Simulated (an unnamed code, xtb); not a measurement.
One start relaxed at several levels (xtb for GFN2-xTB, else the unnamed code in def2-TZVP; the unnamed code runs restricted): Cl2H6Si3 (intended: SMILES [SiH3][Si]([SiH3])(Cl)Cl), bond Si1-H8 stretched by 0.5 A.

```xyz
11

Si    -0.9044     1.1958    -1.1023
Si     0.5848    -0.3799    -0.5730
Si     0.3262    -0.9407     1.5716
Cl     2.5203     0.3579    -0.8743
Cl     0.2788    -2.0640    -1.7779
H     -2.2613     0.6733    -0.8845
H     -0.7381     1.5688    -2.5147
H     -0.6135     2.7747     0.0398
H      1.3054    -1.9789     1.9254
H     -1.0360    -1.4538     1.7777
H      0.5379     0.2468     2.4122
```
Charge 0, spin multiplicity 1.

Bonds are judged by distance (1.2 times the sum of covalent radii, 1.32 for bridging hydrogen, 1.5 where pieces are held stiffly; atoms across a flat four-ring of two O, N, S or halogen bridges, and doubly bridged s-block atoms, are not joined).

```
level     first stationary point  lowering from it (kcal/mol)  final structure  point group  Cl–Si bonds (Å)  Si–Si bonds (Å)  Si–H bonds (Å)  lowest mode (cm⁻¹)  rough cost (core-s, shared machine)
--------  ----------------------  ---------------------------  ---------------  -----------  ---------------  ---------------  --------------  ------------------  -----------------------------------
GFN2-xTB                 minimum                          0.0       same bonds          C2v            2.064            2.340           1.465                  42                                    -
PBE                      minimum                          0.0       same bonds          C2v            2.084            2.353  1.494 to 1.496                  79                                  400
PBE0                     minimum                          0.0       same bonds          C2v       (withheld)       (withheld)      (withheld)                  82                                  800
```

Estimate the withheld PBE0 entries.


- PBE0, Cl–Si bonds (Å): 2.066 to 2.067
- PBE0, Si–Si bonds (Å): 2.343
- PBE0, Si–H bonds (Å): 1.485 to 1.487
